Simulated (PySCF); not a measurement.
PySCF input file for C2H3Cl2FSi, SMILES Cl/C=C(\[SiH2]Cl)F, PBE/def2-TZVP. Geometry: PBE0-D3(BJ)/def2-SVP. The structure was generated by enumeration; whether it is a known compound was not checked. The values are those of a single conformer.

```python
import numpy as np
from pyscf import gto, scf, dft, lo
from pyscf.data import radii
from pyscf.prop.polarizability import rks as pol

mol = gto.M(
    atom='''
    F     0.45091836    2.13062017   -1.02128586
    C     0.53765222    0.97701730   -0.34158071
    C     1.64897553    0.24730833   -0.49244907
    Cl    1.86079499   -1.25724436    0.30665340
    Si   -0.95003176    0.54905501    0.73920516
    Cl   -2.10150495   -0.89518363   -0.18606281
    H     2.47343219    0.56361540   -1.13709717
    H    -0.50414835    0.02932009    2.05622543
    H    -1.75480190    1.79003456    0.87771085
    ''',
    basis='def2-TZVP',
    charge=0,
    spin=0,
    max_memory=1600,
    verbose=4,
)
mf = dft.RKS(mol, xc='pbe').density_fit(auxbasis='def2-universal-jkfit')
mf.grids.level = 3
mf.conv_tol = 1e-10
mf.max_cycle = 100
mf.kernel()
mf.analyze()

# [left out here: the lines that compute and print the populations, bond orders and multipoles]
```

Output:

```
[...]
MO #165 energy= 2.72161746616826   occ= 0
MO #166 energy= 2.73211594348386   occ= 0
MO #167 energy= 2.77786529783045   occ= 0
MO #168 energy= 2.8242486223612    occ= 0
MO #169 energy= 2.844151664472     occ= 0
MO #170 energy= 2.87960205582881   occ= 0
MO #171 energy= 2.92797818220082   occ= 0
MO #172 energy= 2.97783681286973   occ= 0
MO #173 energy= 3.0111899664528    occ= 0
MO #174 energy= 3.03835168978094   occ= 0
MO #175 energy= 3.08116773900762   occ= 0
MO #176 energy= 3.14501831175871   occ= 0
MO #177 energy= 3.19100425197019   occ= 0
MO #178 energy= 3.2018028469157    occ= 0
MO #179 energy= 3.24610243546614   occ= 0
MO #180 energy= 3.25325508401436   occ= 0
MO #181 energy= 3.31269642689037   occ= 0
MO #182 energy= 3.41450359321018   occ= 0
MO #183 energy= 3.54410437208451   occ= 0
MO #184 energy= 3.55293572346646   occ= 0
MO #185 energy= 3.62670888796744   occ= 0
MO #186 energy= 3.73527414535671   occ= 0
MO #187 energy= 3.74329424554999   occ= 0
MO #188 energy= 3.8120312592244    occ= 0
MO #189 energy= 4.0254750304393    occ= 0
MO #190 energy= 4.18942704045223   occ= 0
MO #191 energy= 4.19823381188196   occ= 0
MO #192 energy= 4.35105243861092   occ= 0
MO #193 energy= 4.41178559094173   occ= 0
MO #194 energy= 4.56787409418617   occ= 0
MO #195 energy= 5.14960800165647   occ= 0
MO #196 energy= 6.04217859113111   occ= 0
MO #197 energy= 6.07950574957014   occ= 0
MO #198 energy= 6.3388040160065    occ= 0
MO #199 energy= 6.70747246727667   occ= 0
MO #200 energy= 6.71940773941714   occ= 0
MO #201 energy= 6.81018943845437   occ= 0
MO #202 energy= 6.843144505464     occ= 0
MO #203 energy= 7.05772751273725   occ= 0
MO #204 energy= 7.1942315441079    occ= 0
MO #205 energy= 7.22376937785153   occ= 0
MO #206 energy= 8.15768616583695   occ= 0
MO #207 energy= 8.2075287339505    occ= 0
MO #208 energy= 8.57405227797561   occ= 0
MO #209 energy= 8.70231069834362   occ= 0
MO #210 energy= 8.80342441210122   occ= 0
MO #211 energy= 10.5094924689148   occ= 0
MO #212 energy= 10.5525716591785   occ= 0
MO #213 energy= 10.5695395564476   occ= 0
MO #214 energy= 10.5834476712559   occ= 0
MO #215 energy= 10.6263774836186   occ= 0
MO #216 energy= 11.0607146027939   occ= 0
MO #217 energy= 11.2346408599875   occ= 0
MO #218 energy= 21.7546008487472   occ= 0
MO #219 energy= 22.3845916781962   occ= 0
MO #220 energy= 24.7046248120672   occ= 0
MO #221 energy= 25.2388618646484   occ= 0
MO #222 energy= 56.7236466285544   occ= 0
 ** Mulliken pop on meta-lowdin orthogonal AOs  **
 ** Mulliken pop  **
pop of  0 F 1s            1.99995
pop of  0 F 2s            1.82993
pop of  0 F 3s            0.00414
pop of  0 F 4s            0.00048
pop of  0 F 5s            0.00002
pop of  0 F 2px           1.94263
pop of  0 F 2py           1.62531
pop of  0 F 2pz           1.81345
pop of  0 F 3px           0.00384
pop of  0 F 3py           0.00157
pop of  0 F 3pz           0.00185
pop of  0 F 4px           0.00012
pop of  0 F 4py           0.00009
pop of  0 F 4pz           0.00012
pop of  0 F 3dxy          0.00099
pop of  0 F 3dyz          0.00262
pop of  0 F 3dz^2         0.00087
pop of  0 F 3dxz          0.00036
pop of  0 F 3dx2-y2       0.00188
pop of  0 F 4dxy          0.00010
pop of  0 F 4dyz          0.00029
pop of  0 F 4dz^2         0.00008
pop of  0 F 4dxz          0.00003
pop of  0 F 4dx2-y2       0.00019
pop of  0 F 4f-3          0.00006
pop of  0 F 4f-2          0.00003
pop of  0 F 4f-1          0.00006
pop of  0 F 4f+0          0.00004
pop of  0 F 4f+1          0.00000
pop of  0 F 4f+2          0.00010
pop of  0 F 4f+3          0.00004
pop of  1 C 1s            1.99986
pop of  1 C 2s            1.02105
pop of  1 C 3s            0.00552
pop of  1 C 4s            0.00149
pop of  1 C 5s            0.00023
pop of  1 C 2px           1.12358
pop of  1 C 2py           0.79411
pop of  1 C 2pz           0.98868
pop of  1 C 3px           0.00435
pop of  1 C 3py           0.00745
pop of  1 C 3pz           0.00389
pop of  1 C 4px           0.00133
pop of  1 C 4py           0.00092
pop of  1 C 4pz           0.00075
pop of  1 C 3dxy          0.00330
pop of  1 C 3dyz          0.00186
pop of  1 C 3dz^2         0.00250
pop of  1 C 3dxz          0.00276
pop of  1 C 3dx2-y2       0.00195
pop of  1 C 4dxy          0.00031
pop of  1 C 4dyz          0.00041
pop of  1 C 4dz^2         0.00039
pop of  1 C 4dxz          0.00047
pop of  1 C 4dx2-y2       0.00062
pop of  1 C 4f-3          0.00066
pop of  1 C 4f-2          0.00038
pop of  1 C 4f-1          0.00041
pop of  1 C 4f+0          0.00043
pop of  1 C 4f+1          0.00043
pop of  1 C 4f+2          0.00062
pop of  1 C 4f+3          0.00034
pop of  2 C 1s            1.99986
pop of  2 C 2s            1.02587
pop of  2 C 3s            0.00496
pop of  2 C 4s            0.00098
pop of  2 C 5s            0.00008
pop of  2 C 2px           1.10650
pop of  2 C 2py           0.93258
pop of  2 C 2pz           1.05383
pop of  2 C 3px           0.00417
pop of  2 C 3py           0.00684
pop of  2 C 3pz           0.00295
pop of  2 C 4px           0.00112
pop of  2 C 4py           0.00088
pop of  2 C 4pz           0.00041
pop of  2 C 3dxy          0.00223
pop of  2 C 3dyz          0.00298
pop of  2 C 3dz^2         0.00178
pop of  2 C 3dxz          0.00138
pop of  2 C 3dx2-y2       0.00200
pop of  2 C 4dxy          0.00018
pop of  2 C 4dyz          0.00021
pop of  2 C 4dz^2         0.00009
pop of  2 C 4dxz          0.00028
pop of  2 C 4dx2-y2       0.00033
pop of  2 C 4f-3          0.00088
pop of  2 C 4f-2          0.00061
pop of  2 C 4f-1          0.00050
pop of  2 C 4f+0          0.00056
pop of  2 C 4f+1          0.00039
pop of  2 C 4f+2          0.00070
pop of  2 C 4f+3          0.00033
pop of  3 Cl 1s           1.99999
pop of  3 Cl 2s           1.99963
pop of  3 Cl 3s           1.85620
pop of  3 Cl 4s           0.00319
pop of  3 Cl 5s           0.00022
pop of  3 Cl 2px          1.99990
pop of  3 Cl 2py          1.99987
pop of  3 Cl 2pz          1.99989
pop of  3 Cl 3px          1.93975
pop of  3 Cl 3py          1.39067
pop of  3 Cl 3pz          1.77259
pop of  3 Cl 4px          0.00235
pop of  3 Cl 4py          0.00470
pop of  3 Cl 4pz          0.00288
pop of  3 Cl 5px          0.00017
pop of  3 Cl 5py          0.00035
pop of  3 Cl 5pz          0.00020
pop of  3 Cl 6px          0.00016
pop of  3 Cl 6py          0.00005
pop of  3 Cl 6pz          0.00007
pop of  3 Cl 3dxy         0.00272
pop of  3 Cl 3dyz         0.00659
pop of  3 Cl 3dz^2        0.00303
pop of  3 Cl 3dxz         0.00117
pop of  3 Cl 3dx2-y2      0.00586
pop of  3 Cl 4dxy         0.00028
pop of  3 Cl 4dyz         0.00010
pop of  3 Cl 4dz^2        0.00009
pop of  3 Cl 4dxz         0.00007
pop of  3 Cl 4dx2-y2      0.00008
pop of  3 Cl 4f-3         0.00020
pop of  3 Cl 4f-2         0.00012
pop of  3 Cl 4f-1         0.00021
pop of  3 Cl 4f+0         0.00013
pop of  3 Cl 4f+1         0.00001
pop of  3 Cl 4f+2         0.00031
pop of  3 Cl 4f+3         0.00014
pop of  4 Si 1s           1.99998
pop of  4 Si 2s           1.99956
pop of  4 Si 3s           1.07043
pop of  4 Si 4s           0.00626
pop of  4 Si 5s           0.00029
pop of  4 Si 2px          1.99979
pop of  4 Si 2py          1.99978
pop of  4 Si 2pz          1.99979
pop of  4 Si 3px          0.71106
pop of  4 Si 3py          0.73591
pop of  4 Si 3pz          0.77077
pop of  4 Si 4px          0.01019
pop of  4 Si 4py          0.01295
pop of  4 Si 4pz          0.01184
pop of  4 Si 5px          0.00106
pop of  4 Si 5py          0.00054
pop of  4 Si 5pz          0.00070
pop of  4 Si 6px          0.00010
pop of  4 Si 6py          0.00006
pop of  4 Si 6pz          0.00008
pop of  4 Si 3dxy         0.00772
pop of  4 Si 3dyz         0.00644
pop of  4 Si 3dz^2        0.00888
pop of  4 Si 3dxz         0.00846
pop of  4 Si 3dx2-y2      0.00938
pop of  4 Si 4dxy         0.00331
pop of  4 Si 4dyz         0.00149
pop of  4 Si 4dz^2        0.00216
pop of  4 Si 4dxz         0.00155
pop of  4 Si 4dx2-y2      0.00106
pop of  4 Si 4f-3         0.00048
pop of  4 Si 4f-2         0.00101
pop of  4 Si 4f-1         0.00046
pop of  4 Si 4f+0         0.00049
pop of  4 Si 4f+1         0.00063
pop of  4 Si 4f+2         0.00025
pop of  4 Si 4f+3         0.00095
pop of  5 Cl 1s           1.99999
pop of  5 Cl 2s           1.99963
pop of  5 Cl 3s           1.86383
pop of  5 Cl 4s           0.00127
pop of  5 Cl 5s           0.00021
pop of  5 Cl 2px          1.99989
pop of  5 Cl 2py          1.99988
pop of  5 Cl 2pz          1.99989
pop of  5 Cl 3px          1.79975
pop of  5 Cl 3py          1.73386
pop of  5 Cl 3pz          1.84442
pop of  5 Cl 4px          0.00170
pop of  5 Cl 4py          0.00203
pop of  5 Cl 4pz          0.00168
pop of  5 Cl 5px          0.00023
pop of  5 Cl 5py          0.00027
pop of  5 Cl 5pz          0.00021
pop of  5 Cl 6px          0.00011
pop of  5 Cl 6py          0.00011
pop of  5 Cl 6pz          0.00012
pop of  5 Cl 3dxy         0.00609
pop of  5 Cl 3dyz         0.00457
pop of  5 Cl 3dz^2        0.00226
pop of  5 Cl 3dxz         0.00309
pop of  5 Cl 3dx2-y2      0.00302
pop of  5 Cl 4dxy         0.00031
pop of  5 Cl 4dyz         0.00030
pop of  5 Cl 4dz^2        0.00019
pop of  5 Cl 4dxz         0.00020
pop of  5 Cl 4dx2-y2      0.00035
pop of  5 Cl 4f-3         0.00024
pop of  5 Cl 4f-2         0.00048
pop of  5 Cl 4f-1         0.00017
pop of  5 Cl 4f+0         0.00020
pop of  5 Cl 4f+1         0.00010
pop of  5 Cl 4f+2         0.00015
pop of  5 Cl 4f+3         0.00033
pop of  6 H 1s            0.83790
pop of  6 H 2s            0.00661
pop of  6 H 3s            0.00340
pop of  6 H 2px           0.00052
pop of  6 H 2py           0.00024
pop of  6 H 2pz           0.00036
pop of  7 H 1s            1.05970
pop of  7 H 2s            0.00425
pop of  7 H 3s            0.00094
pop of  7 H 2px           0.00046
pop of  7 H 2py           0.00080
pop of  7 H 2pz           0.00289
pop of  8 H 1s            1.06286
pop of  8 H 2s            0.00452
pop of  8 H 3s            0.00086
pop of  8 H 2px           0.00142
pop of  8 H 2py           0.00254
pop of  8 H 2pz           0.00009
 [note: PySCF takes these on meta-Lowdin orbitals]
 ** Mulliken atomic charges  **
charge of    0F =     -0.23122
charge of    1C =      0.02897
charge of    2C =     -0.15648
charge of    3Cl =      0.00609
charge of    4Si =      0.61412
charge of    5Cl =     -0.27110
charge of    6H =      0.15097
charge of    7H =     -0.06905
charge of    8H =     -0.07229
Dipole moment(X, Y, Z, Debye):  0.93193,  0.51625,  0.44300
Mulliken charges [-0.1524  0.1057 -0.1128 -0.0483  0.2773 -0.2144  0.1501  0.0007 -0.0059] spin [0. 0. 0. 0. 0. 0. 0. 0. 0.]
lowdin charges [ 0.2127 -0.4652 -0.4776  0.4235 -0.0162  0.2296  0.135  -0.0207 -0.0209] spin [0. 0. 0. 0. 0. 0. 0. 0. 0.]
meta_lowdin charges [-0.2312  0.029  -0.1565  0.0061  0.6141 -0.2711  0.151  -0.069  -0.0723] spin [0. 0. 0. 0. 0. 0. 0. 0. 0.]
IAO charges [-0.2409 -0.0138 -0.2092  0.0305  0.7478 -0.2945  0.182  -0.1    -0.102 ] spin [0. 0. 0. 0. 0. 0. 0. 0. 0.]
bond order F1-C2: Mayer 1.028, Wiberg (Lowdin) 1.739
bond order F1-C3: Mayer 0.050, Wiberg (Lowdin) 0.203
bond order C2-C3: Mayer 1.764, Wiberg (Lowdin) 2.032
bond order C2-Cl4: Mayer 0.079, Wiberg (Lowdin) 0.244
bond order C3-Cl4: Mayer 1.145, Wiberg (Lowdin) 1.753
bond order F1-Si5: Mayer 0.028, Wiberg (Lowdin) 0.108
bond order C2-Si5: Mayer 0.972, Wiberg (Lowdin) 1.078
bond order C3-Si5: Mayer 0.053, Wiberg (Lowdin) 0.235
bond order Si5-Cl6: Mayer 1.187, Wiberg (Lowdin) 1.851
bond order C2-H7: Mayer -0.002, Wiberg (Lowdin) 0.120
bond order C3-H7: Mayer 0.930, Wiberg (Lowdin) 0.860
bond order Si5-H8: Mayer 0.917, Wiberg (Lowdin) 0.926
bond order Si5-H9: Mayer 0.927, Wiberg (Lowdin) 0.925
dipole / D [0.9319 0.5163 0.443 ] traceless quadrupole (Buckingham) / D A [[ 1.1379 -0.5925 -3.2552]
 [-0.5925 -2.3812  1.3152]
 [-3.2552  1.3152  1.2434]]
ESP charges [-0.1641  0.3038 -0.3951  0.0178  0.0509 -0.099   0.2496  0.0169  0.019 ]
Isotropic polarizability 74.5301163109
Polarizability anisotropy 22.1448609908
 [note: both in bohr^3; this anisotropy is formed from the diagonal elements only, so it depends on the axes; the off-diagonal elements (xy -6.48, xz -2.81, yz -2.67) make the rotationally invariant anisotropy larger]
```

The calculation finished and met its thresholds.
